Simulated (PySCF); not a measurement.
Zero-point energy (kcal/mol) of eight silicon and germanium compounds: PBE-D3(BJ) beside TPSSh-D3(BJ), computed with PySCF for isolated molecules in the bases named; differences from unrounded values. The eight are the first of their class met in an unordered collection, after screening for sound electronic states; none was chosen by its value. Each level has its own optimised geometry.

```
molecule                                                     basis  TPSSh-D3(BJ)  PBE-D3(BJ)  difference
--------------------------------------------------------  --------  ------------  ----------  ----------
oxadisiletane (CH6OSi2), SMILES C1O[SiH2][SiH2]1          def2-SVP         41.16       39.62       -1.54
C2H8FNSi2, SMILES N[SiH2]/C(F)=C\[SiH3]                   def2-SVP         58.37       56.49       -1.88
Ge(H)3(SMe) (CH₆GeS), SMILES C[S][GeH3]                   def2-SVP         38.96       37.70       -1.26
F₂H₄SSi₂, SMILES F[SiH](F)S[SiH3]                         def2-SVP         27.09       26.01       -1.09
CH₅FO₂Si₂, SMILES O[Si@]1(F)CO[SiH2]1                     def2-SVP         41.65       40.31       -1.33
Ge(H)(Br)(NH2)2 (BrGeH₅N₂), SMILES [NH2][GeH]([NH2])[Br]  def2-SVP         37.93       37.04       -0.88
siletan-3-ol (C3H8OSi), SMILES OC1C[SiH2]C1               def2-SVP         64.67       62.85       -1.81
CH8O3Si2, SMILES C[Si](O)(O)[SiH2]O                       def2-SVP         60.96       59.29       -1.67
```

PBE-D3(BJ) lies below TPSSh-D3(BJ) in 8 and above it in 0 of the eight; the mean signed difference is -1.43 and the largest -1.88 kcal/mol.
